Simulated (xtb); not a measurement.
xtb input (GFN1-xTB):

```bash
xtb mol.xyz --gfn 1 --sp --chrg 0 --uhf 2
```
mol.xyz:
```
5

W     -0.00023426     0.00014543    -0.00022207
O      1.33006556     0.25058317    -1.23724597
H      2.02477416     0.37992153    -1.87988999
O     -1.32864565    -0.25146470     1.23859200
H     -2.01879838    -0.38363149     1.88555486
```

Output:

```
           -------------------------------------------------
          |                Calculation Setup                |
           -------------------------------------------------

           -------------------------------------------------
          |                 G F N 1 - x T B                 |
           -------------------------------------------------

        Reference                      10.1021/acs.jctc.7b00118
      * Hamiltonian:
        H0-scaling (s, p, d)           1.850000    2.250000    2.000000
        zeta-weighting                 0.000000
      * Dispersion:
        s8                             2.400000
        a1                             0.630000
        a2                             5.000000
        s9                             0.000000
      * Repulsion:
        kExp                           1.500000
        rExp                           1.000000
      * Coulomb:
        alpha                          2.000000
        third order                    atomic
        anisotropic                    false
      * Halogen bond correction:
        rad-scale                      1.300000
        damping                        0.440000

          ...................................................
          :                      SETUP                      :
          :.................................................:
          :  # basis functions                  22          :
          :  # atomic orbitals                  21          :
          :  # shells                           11          :
          :  # electrons                        20          :
          :  # halogen bonds                     0          :
          :  max. iterations                   250          :
          :  Hamiltonian                  GFN1-xTB          :
          :  restarted?                      false          :
          :  GBSA solvation                  false          :
          :  PC potential                    false          :
          :  electronic temp.          300.0000000     K    :
          :  accuracy                    1.0000000          :
          :  -> integral cutoff          0.2500000E+02      :
          :  -> integral neglect         0.1000000E-07      :
          :  -> SCF convergence          0.1000000E-05 Eh   :
          :  -> wf. convergence          0.2000000E-04 e    :
          :  Broyden damping             0.4000000          :
          :  net charge                          0          :
          :  unpaired electrons                  2          :
          ...................................................

 iter      E             dE          RMSdq      gap      omega  full diag
   1    -12.6444247 -0.126444E+02  0.101E+01    0.18       0.0  T
   2    -12.6974464 -0.530217E-01  0.673E+00    0.00       1.0  T
   3    -12.6989974 -0.155104E-02  0.250E+00    0.00       1.0  T
   4    -12.6993414 -0.343928E-03  0.308E-01    0.00       1.0  T
   5    -12.6994742 -0.132871E-03  0.622E-02    0.00       1.0  T
   6    -12.6994792 -0.494710E-05  0.135E-02    0.00       3.3  T
   7    -12.6994794 -0.178668E-06  0.705E-03    0.00       6.3  T
   8    -12.6994794 -0.695375E-07  0.344E-05    0.00    1301.7  T
   9    -12.6994794 -0.149925E-11  0.731E-06    0.00    6115.8  T

   *** convergence criteria satisfied after 9 iterations ***

         #    Occupation            Energy/Eh            Energy/eV
      -------------------------------------------------------------
         1        2.0000           -0.7287488             -19.8303
       ...           ...                  ...                  ...
         5        2.0000           -0.4930526             -13.4166
         6        2.0000           -0.4930526             -13.4166
         7        2.0000           -0.4809745             -13.0880
         8        2.0000           -0.4809745             -13.0880
         9        1.5000           -0.3102047              -8.4411
        10        1.5000           -0.3102047              -8.4411
        11        0.4917           -0.2252763              -6.1301 (HOMO)
        12        0.4917           -0.2252763              -6.1301 (LUMO)
        13        0.0165           -0.2214250              -6.0253
        14                         -0.0987601              -2.6874
        15                         -0.0864091              -2.3513
        16                         -0.0479797              -1.3056
       ...                                ...                  ...
        21                          0.8694898              23.6600
      -------------------------------------------------------------
                  HL-Gap            0.0000000 Eh            0.0000 eV
             Fermi-level           -0.2677562 Eh           -7.2860 eV

 transition dipole moment (au) for excitation:          10          11
     X       Y       Z
  -0.0001  -0.0000   0.0001  total (au/Debye):    0.000   0.001
 dE (eV)             :    2.311
 oscillator strength :  0.31788E-08

 SCC (total)                   0 d,  0 h,  0 min,  0.007 sec
 SCC setup                      ...        0 min,  0.000 sec (  2.061%)
 Dispersion                     ...        0 min,  0.000 sec (  1.256%)
 classical contributions        ...        0 min,  0.000 sec (  0.527%)
 integral evaluation            ...        0 min,  0.001 sec ( 18.317%)
 iterations                     ...        0 min,  0.002 sec ( 24.249%)
 molecular gradient             ...        0 min,  0.002 sec ( 24.550%)
 printout                       ...        0 min,  0.002 sec ( 28.675%)

         :::::::::::::::::::::::::::::::::::::::::::::::::::::
         ::                     SUMMARY                     ::
         :::::::::::::::::::::::::::::::::::::::::::::::::::::
         :: total energy             -12.636777020029 Eh    ::
         :: gradient norm              0.047890772125 Eh/a0 ::
         :: HOMO-LUMO gap              0.000001250174 eV    ::
         ::.................................................::
         :: SCC energy               -12.699479433002 Eh    ::
         :: -> electrostatic           0.110526224878 Eh    ::
         :: repulsion energy           0.063563210851 Eh    ::
         :: dispersion energy         -0.000860797879 Eh    ::
         :: halogen bond corr.         0.000000000000 Eh    ::
         :: add. restraining           0.000000000000 Eh    ::
         :: total charge              -0.000000000005 e     ::
         :::::::::::::::::::::::::::::::::::::::::::::::::::::

           -------------------------------------------------
          |                Property Printout                |
           -------------------------------------------------

    * Orbital Energies and Occupations

         #    Occupation            Energy/Eh            Energy/eV
      -------------------------------------------------------------
         1        2.0000           -0.7287488             -19.8303
         2        2.0000           -0.7222028             -19.6521
         3        2.0000           -0.5759050             -15.6712
         4        2.0000           -0.5470829             -14.8869
         5        2.0000           -0.4930526             -13.4166
         6        2.0000           -0.4930526             -13.4166
         7        2.0000           -0.4809745             -13.0880
         8        2.0000           -0.4809745             -13.0880
         9        1.5000           -0.3102047              -8.4411
        10        1.5000           -0.3102047              -8.4411
        11        0.4917           -0.2252763              -6.1301 (HOMO)
        12        0.4917           -0.2252763              -6.1301 (LUMO)
        13        0.0165           -0.2214250              -6.0253
        14                         -0.0987601              -2.6874
Note: The following floating-point exceptions are signalling: IEEE_DENORMAL
normal termination of xtb
        15                         -0.0864091              -2.3513
        16                         -0.0479797              -1.3056
        17                         -0.0479788              -1.3056
        18                          0.3779026              10.2833
        19                          0.4145097              11.2794
        20                          0.5296623              14.4128
        21                          0.8694898              23.6600
      -------------------------------------------------------------
                  HL-Gap            0.0000000 Eh            0.0000 eV
             Fermi-level           -0.2677562 Eh           -7.2860 eV

  Mulliken/CM5 charges         n(s)   n(p)   n(d)
     1W     0.65109  0.99225   0.174  0.438  4.737
     2O    -0.67542 -1.01564   1.675  5.000  0.000
     3H     0.34987  0.51951   0.650  0.000  0.000
     4O    -0.67542 -1.01564   1.675  5.000  0.000
     5H     0.34987  0.51951   0.650  0.000  0.000

Wiberg/Mayer (AO) data.
largest (>0.10) Wiberg bond orders for each atom

 ---------------------------------------------------------------------------
     #   Z sym  total        # sym  WBO       # sym  WBO       # sym  WBO
 ---------------------------------------------------------------------------
     1  74 W    2.168 --     4 O    1.057     2 O    1.057
     2   8 O    1.938 --     1 W    1.057     3 H    0.847
     3   1 H    0.878 --     2 O    0.847
     4   8 O    1.938 --     1 W    1.057     5 H    0.847
     5   1 H    0.878 --     4 O    0.847
 ---------------------------------------------------------------------------

Topologies differ in total number of bonds
Writing topology from bond orders to xtbtopo.mol

 dipole moment from electron density (au)
     X       Y       Z
   0.0030  -0.0019   0.0028  total (Debye):    0.012

           -------------------------------------------------
          | TOTAL ENERGY              -12.636777020029 Eh   |
          | GRADIENT NORM               0.047890772125 Eh/α |
          | HOMO-LUMO GAP               0.000001250174 eV   |
           -------------------------------------------------

------------------------------------------------------------------------
------------------------------------------------------------------------
 total:
 SCF:
```
